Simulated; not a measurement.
Polarisabilities and homonuclear dispersion coefficients (atomic units). Code: a radial shooting solver on a logarithmic mesh with Libxc functionals. Model: scalar-relativistic Kohn-Sham, LB94 model potential, spin-unpolarised, spherical densities, finite nucleus; Fermi nuclear charge, rms radius of each element as measured or else 0.836 A^(1/3) + 0.57 fm. Response by self-consistent Sternheimer equations with the Hartree and adiabatic LDA kernel, the relativistic mass of each level held fixed and spin-orbit coupling left out. For heavy and open-shell atoms this level of theory can miss by tens of per cent. "Uncoupled" leaves out the induced potential. Quadrupole and octupole values are given only where no p, d or f shell is open.

| species | configuration | alpha1 (bohr^3) | alpha1, uncoupled | alpha2 (bohr^5) | alpha3 (bohr^7) | C6 | C8 | recommended alpha1 |
|---|---|---|---|---|---|---|---|---|
| Ho2+ | [Xe] 4f11 | 7.552 | 17.09 | - | - | 40.37 | - | - |
| Re2+ | [Xe] 4f14 5d5 | 11.23 | 17.23 | - | - | 69.68 | - | - |
| I | [Kr] 4d10 5s2 5p5 | 31.30 | 51.07 | - | - | 332.1 | - | 32.9 +/- 1.3 |
| Sm | [Xe] 4f6 6s2 | 135.3 | 247.7 | - | - | 1937 | - | 192 +/- 20 |
| Br2+ | [Ar] 3d10 4s2 4p3 | 8.043 | 12.66 | - | - | 38.42 | - | - |
| Ne2+ | [He] 2s2 2p4 | 0.8441 | 1.068 | - | - | 1.069 | - | - |
| P | [Ne] 3s2 3p3 | 27.70 | 42.07 | - | - | 205.6 | - | 25 +/- 1 |
| Rn | [Rn] | 32.80 | 55.84 | 260.7 | 4476 | 396.7 | 16470 | 35 +/- 2 |
| Eu2+ | [Xe] 4f7 | 9.106 | 20.05 | - | - | 51.76 | - | - |
| Cf2+ | [Rn] 5f10 | 10.53 | 26.16 | - | - | 76.31 | - | - |

Recommended values: Schwerdtfeger and Nagle, table of static dipole polarisabilities (2023 update), measured or computed.

Beside tabulated values, note that spin-unpolarised runs miss the spin-polarisation part of the exchange energy of open shells.

Cost: 10 timed runs behind this took 0.28 to 2 s of wall time each (median 1.3 s), on one thread (processor not recorded).
